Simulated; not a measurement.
Computed with an electronic-structure code on PBE0-D4/def2-TZVP structures; ΔE is electronic, products minus reactants. CCSD(T)/CBS is the MP2 limit (def2-TZVPP, def2-QZVPP) plus CCSD(T) − MP2 in def2-TZVPP, frozen cores. This one scheme is used for every species. Functionals use def2-TZVPP. B3LYP here is the variant with VWN-RPA as its local correlation; programs differ in this. One conformer a species, not always the lowest.

Consider the ligand exchange at the Si–Cl bond: `CN[SiH]([SiH3])Cl` + NH₃ → `CN[SiH](N)[SiH3]` + HCl.

```
             level  ΔE (kJ/mol)  difference from CCSD(T)/CBS
            PBE-D4         61.4                          2.2
         r2SCAN-D4         60.2                          1.0
           PBE0-D4         61.1                          1.9
          B3LYP-D4         58.9                         -0.3
           ωB97X-V         59.2                          0.0
           ωB97M-V         59.5                          0.3
               PBE         60.2                          1.0
              PBE0         60.0                          0.8
             B3LYP         56.8                         -2.4
    MP2/def2-TZVPP         59.4                          0.2
SCS-MP2/def2-TZVPP         57.3                         -1.9
   CCSD/def2-TZVPP         54.3                         -4.9
CCSD(T)/def2-TZVPP         55.2                         -4.0
     HF/def2-QZVPP         57.3                         -1.9
SCS-MP2/def2-QZVPP         59.4                          0.2
     MP2/CBS(def2)         63.3                          4.1
       CCSD(T)/CBS         59.2                            0
```

Largest T1 diagnostic among the species: 0.011.

CCSD(T)/CBS has its own doubt, a few kJ/mol and more with outer-core shells, so smaller differences from it don't rank the levels.

Wall-clock times of runs on species here (2 to 15 atoms): B97M-V/def2-TZVPP single point (3 runs), 0.7 to 23 s each on 2 to 4 threads; B3LYP-D4/def2-TZVPP single point (4 runs), 0.25 to 8 s each on 2 to 4 threads, plus one NVIDIA H100 GPU for one of the runs; CCSD(T)/def2-QZVPP single point (2 runs), 0.95 to 10 s each on 2 threads; MP2/def2-QZVPP single point (2 runs), 11 to 23 s each on 2 to 4 threads, plus one NVIDIA H100 GPU for one of the runs. They ran on AMD EPYC 7R13 or Intel Xeon Platinum 8581C (where recorded). Some hosts and some GPUs were shared, and the program was a development build.
